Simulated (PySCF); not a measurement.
The vertical singlet excitations below were computed for one of the candidates. Method used: PySCF 2.14.0, density-fitted response routines, TDDFT wB97X-D/def2-SVPD, vertical, gas phase, core orbitals frozen in the response. Geometries: GFN2-xTB, one conformer each. Ions are computed without counter-ions or solvent.

```
state  E (eV)       f  main configurations (H = HOMO, L = LUMO)
   S1    3.21  0.0001                               H-1→L (97%)
   S2    4.02   0.400                                 H→L (96%)
   S3    5.37   0.039                               H-2→L (93%)
   S4    5.73  0.0015                               H-3→L (97%)
   S5    5.96  0.0008                               H-5→L (95%)
   S6    6.69   0.079                               H-4→L (93%)
   S7    6.91  0.0016                               H-6→L (94%)
   S8    7.06  0.0000                H→L+2 (80%), H-2→L+2 (14%)
```

Triplets computed (Tamm–Dancoff): 2.12, 2.98, 3.82 eV.

Orbital energies (eV): HOMO-3 -17.86, HOMO-2 -16.68, HOMO-1 -15.39, HOMO -14.79, LUMO -7.22, LUMO+1 -2.93, LUMO+2 -2.52.

Task: Which candidate is it? All have the formula [C7H6F]+.
A. `[CH2+]c1cccc(F)c1`
B. `C#C[C+]1CCC=C1F`
C. `[CH2+]c1ccc(F)cc1`

Result: B. Its S1 lies at 3.21 eV; the nearest of the others has S1 at 2.95 eV. S1 is HOMO-1→LUMO (97%). Löwdin shares by element: HOMO carbon 69% or more (atoms not listed hold the other 31%); LUMO carbon 74% or more (atoms not listed hold the other 26%). At the same level the other candidates give, for their lowest levels:
- `[CH2+]c1ccc(F)cc1`: 3.62 eV (f 0.032); 4.76 eV (f 0.439); 5.04 eV (f 0.000); 6.35 eV (f 0.000); 6.36 eV (f 0.000); T1 2.51 eV; HOMO -15.07, LUMO -7.20 eV
- `[CH2+]c1cccc(F)c1`: 2.95 eV (f 0.034); 4.69 eV (f 0.347); 5.03 eV (f 0.000); 5.53 eV (f 0.000); 6.24 eV (f 0.000); T1 1.80 eV; HOMO -14.56, LUMO -7.53 eV

Time and hardware: 3 timed runs behind this (TDDFT wB97X-D/def2-SVPD; inputs of 14 atoms) needed 36 to 67 s of wall time each, on one thread of AMD EPYC (where recorded). Some hosts were shared with other jobs.
